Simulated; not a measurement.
`[Cl][GaH][GeH3]` + `C1=CN1` → `[GeH3][N]1C=C1` + `[Cl][GaH2]` at 500 K and 1 bar (cleavage of the Ge–Ga bond).

Computed with an electronic-structure code on PBE0-D4/def2-TZVP structures; ΔE is electronic, products minus reactants. CBS: MP2 limit from def2 TZ/QZ plus the TZ coupled-cluster correction, frozen cores. For Ga, Ge outer-core shells are correlated without core-valence functions, which leaves a few kJ/mol of doubt a bond. Scalar relativity is left out up to krypton.

```csv
species,CCSD(T)/CBS energy (Eh),H − E (kJ/mol),S (J/(mol·K))
`[Cl][GaH][GeH3]`,-4462.28367,121.9,414.4
`C1=CN1`,-132.46664,139.6,280.9
`[GeH3][N]1C=C1`,-2209.77329,188.0,379.6
`[Cl][GaH2]`,-2384.95520,61.3,294.0
```

H − E and S are ideal-gas, rigid-rotor, harmonic terms from PBE0-D4/def2-TZVP. 1 Eh = 2625.50 kJ/mol, R = 8.31446 J/(mol·K).

Question: By hand: ΔE, ΔH, ΔS and ΔG.

Answer: ΔE = (-2209.77329) + (-2384.95520) − (-4462.28367) − (-132.46664) = 0.02182 Eh = 57.3 kJ/mol. Δ(H − E) = 188.0 + 61.3 − 121.9 − 139.6 = -12.2, so ΔH = 45.1 kJ/mol. ΔS = 379.6 + 294.0 − 414.4 − 280.9 = -21.7 J/(mol·K). ΔG = 45.1 − 500 × (-21.7)/1000 = 56.0 kJ/mol.

Question: By hand: the equilibrium constant, and the temperature at which ΔG would vanish if ΔH and ΔS stayed fixed.

Answer: log₁₀ K = −ΔG/(RT ln 10) = -5.9. ΔH and −TΔS have one sign here, so there is no such temperature.

ΔH outweighs TΔS. A doubt of 5 kJ/mol in ΔE shifts log₁₀ K by 0.5 here. Modes under 60 cm⁻¹, often nearly free rotors, make the harmonic entropy too high. These are equilibria of isolated gas molecules and say nothing of rates. Largest T1 diagnostic: 0.013 (customary marks: 0.02 for closed shells, 0.045 for open ones).

Wall-clock times of runs on species here (4 to 9 atoms): PBE0-D4/def2-TZVP relaxation (4 runs), 2.7 to 48 s each; PBE0-D4/def2-TZVP vibrational analysis (4 runs), 6 s to 2.4 min each. They ran on 2 to 4 threads of Arm Neoverse V2 (where recorded). Some hosts were shared, and the program was a development build.
